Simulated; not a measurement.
Input (RI-MP2/aug-cc-pVQZ):
A basis named .json is the Basis Set Exchange file of that set.

Input:
```yaml
crystal:
  periodic: [false, false, false]
  atoms:
    - {symbol: Ga, position_ang: [-0.17235545, -0.10141226, 0.00281224]}
    - {symbol: F, position_ang: [-1.61889575, -0.95254242, 0.02641472]}
    - {symbol: F, position_ang: [0.63186035, 1.44430545, -0.48414334]}
    - {symbol: F, position_ang: [1.58070417, -0.14245412, 0.44804202]}
basis:
  gaussian:
    orbitals: aug-cc-pVQZ
    fitting: {mean_field: def2-universal-jkfit, correlation: aug-cc-pVQZ-RIFIT.json}
total_charge: 1
magnetization: {spin_polarized: true, initial_magnetization: 1}
correlation: {method: mp2, electrons: outside_noble_gas}
```

Output:

```
Functional definition: HF
integrals: 0.57 GiB planned
497 factors; integrals over basis functions are off by at most 1.4e0 eV
mean field: 1.24 GiB planned
mean field evaluation 1: about -60440.9515 eV, gradient 4.5e1 eV
mean field evaluation 2: about -60444.2020 eV, gradient 3.3e1 eV
mean field evaluation 4: about -60446.9147 eV, gradient 1.7e0 eV
mean field evaluation 8: about -60446.9555 eV, gradient 2.3e-1 eV
mean field evaluation 16: about -60446.9609 eV, gradient 2.4e-3 eV
mean field evaluation 32: about -60446.8854 eV, gradient 2.6e0 eV
mean field evaluation 64: about -60445.0342 eV, gradient 3.5e0 eV
mean field -60447.12635563 eV, -2221.3909210355 hartree, gradient 2.7e-6 eV, S^2 0.765032; 10 other end points of the search recorded, 0 dependent functions left out
17 core orbitals not correlated, not the lowest: weight in the atoms' cores, before any rotation towards them, 0.899 or more for the frozen orbitals, at most 0.085 for the correlated occupied ones
766 factors; their error is unknown
reference -60447.12635563 eV, -2221.3909210355 hartree; 12, 11 occupied and 304, 305 virtual orbitals, 766 factors
second order -23.60730024 eV of doubles, -0.00000000 eV of singles
Total energy: -60470.73365587 eV, -2222.2584733177 hartree
```
